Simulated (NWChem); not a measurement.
Al2H6O2; SMILES of its parts [AlH2][OH].[AlH2][OH]

```xyz
10

Al     0.0000    -1.4494     0.0000
Al     0.0000     1.4494     0.0000
O      1.1890     0.0000     0.0000
H      2.1522     0.0000     0.0000
H      0.0000    -2.2321     1.3836
H      0.0000    -2.2321    -1.3836
O     -1.1890     0.0000     0.0000
H     -2.1522     0.0000     0.0000
H      0.0000     2.2321     1.3836
H      0.0000     2.2321    -1.3836
```
Atoms are numbered in this order, from 1.

This is a stationary point of B3LYP/6-31G* (spherical d) (NWChem), point group D2h. 

**Question.** Is it a minimum? If not, what does it relax to?

**Answer.** No. It has an imaginary frequency of 317i cm⁻¹. Following that mode (on a finer grid) lowers the energy by 1.7 kcal/mol and ends, with real frequencies alone, at point group C2h:
```xyz
10

Al     0.0000    -1.4265     0.0000
Al     0.0000     1.4265     0.0000
O      1.2294     0.0000     0.0818
H      2.0088     0.0000    -0.4918
H     -0.2059    -2.1867     1.3793
H      0.2059    -2.1867    -1.3792
O     -1.2294     0.0000    -0.0818
H     -2.0088     0.0000     0.4918
H     -0.2059     2.1867     1.3793
H      0.2059     2.1867    -1.3792
```
